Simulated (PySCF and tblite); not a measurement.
Values are calculated unless marked as measured or tabulated.
Barrier and rate of a rearrangement

System: C10H12, numbered as in [CH2:1]=[C:2]([CH3:3])[C:4]1=[CH:5][CH:6]=[CH:7][CH:8]=[CH:9][CH2:10]1.

Motion: shift of H on C10 from C10 to C6. Level: PBE0/pcSseg-1 + D3(BJ) on GFN2-xTB stationary points, with GFN2-xTB thermal terms. Rates follow Eyring's equation with the number of equivalent paths and no tunnelling. Programs: tblite and PySCF.

| point | symmetry | E(GFN2) kcal/mol | E(DFT) kcal/mol | ZPE change kcal/mol | lowest mode cm⁻¹ | dipole D |
| --- | --- | --- | --- | --- | --- | --- |
| start | C1 | 0.0 | 0.0 | 0.00 | 45 | 0.61 |
| saddle | C1 | 30.3 | 37.0 | -3.08 | 1429i | 0.83 |
| end | C1 | 1.6 | 1.6 | -0.15 | 43 | 0.45 |

- Electronic barrier: 37.0 kcal/mol
- Barrier with zero-point energy: 33.9 kcal/mol
- ΔH‡ (298 K): 33.5 kcal/mol
- ΔS‡ (298 K, symmetry apart): -2.3 cal/(mol K)
- Paths: 1 equivalent path
- End point: a different minimum
- Mean lifetime of the start against this motion at 298 K: 6.2×10⁴ years
- Cost: 2.3 min on 1 thread of Arm Neoverse V2, on a host shared with other jobs (rough), peak memory 1.1 GiB, launched as `OMP_NUM_THREADS=1 python ens_run.py task.json out`

| T/K | ΔG‡ kcal/mol | k s⁻¹ | ΔG kcal/mol | k back s⁻¹ |
| --- | --- | --- | --- | --- |
| 400 | 34.5 | 1.3×10⁻⁶ | 1.2 | 6×10⁻⁶ |
| 500 | 34.7 | 0.0071 | 1.2 | 0.023 |

ΔG and ΔG‡ leave out symmetry numbers and mirror images; rates count paths: 1 out, 1 back.

Tunnelling of the moving H, left out here, will speed the real process. DFT energies on a tight-binding saddle of a bond shift can be off by several kcal/mol.
